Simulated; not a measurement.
Excited configurations of At: one electron is placed in a higher orbital outside [Hg] 6p4. The ground configuration is [Hg] 6p5. All-electron calculation, Dirac Kohn-Sham, PBEsol, spin-unpolarised, spherical densities, point nucleus; open shells fill j = l - 1/2 first. Program: a radial shooting solver on a logarithmic mesh with Libxc functionals. Excitation = E - E(ground); binding = E(ion) - E, where the ion is the core of charge +1; n* = 1/sqrt(2 binding) in atomic units, and the quantum defect is n - n*.

[
 {"outer orbital": "5f5/2", "excitation (eV)": "8.578", "binding (eV)": "0.906", "n*": "3.876", "eigenvalue (eV)": "-0.426", "<r> (bohr)": "17.31"},
 {"outer orbital": "6d3/2", "excitation (eV)": "7.545", "binding (eV)": "1.939", "n*": "2.649", "eigenvalue (eV)": "-0.640", "<r> (bohr)": "7.697"},
 {"outer orbital": "6f5/2", "excitation (eV)": "8.856", "binding (eV)": "0.628", "n*": "4.656", "eigenvalue (eV)": "-0.360", "<r> (bohr)": "29.23"},
 {"outer orbital": "7p1/2", "excitation (eV)": "7.101", "binding (eV)": "2.382", "n*": "2.390", "eigenvalue (eV)": "-1.259", "<r> (bohr)": "8.072"},
 {"outer orbital": "7d3/2", "excitation (eV)": "8.282", "binding (eV)": "1.202", "n*": "3.365", "eigenvalue (eV)": "-0.643", "<r> (bohr)": "15.31"}
]

The Delta-SCF ionisation energy is 9.484 eV (NIST Atomic Spectra Database: 9.318 eV, measured). Self-interaction in the functional shifts the binding energies and quantum defects, so they are the method's values and not measured ones. Spin polarisation and multiplet splitting are left out, so open shells lie too high by an amount that depends on their filling.

Beside tabulated values, note that spin-unpolarised runs miss the spin-polarisation part of the exchange energy of open shells.

Time and hardware: 7 timed runs behind this took 0.25 to 0.37 s of wall time each (median 0.3 s), on one thread (processor not recorded).
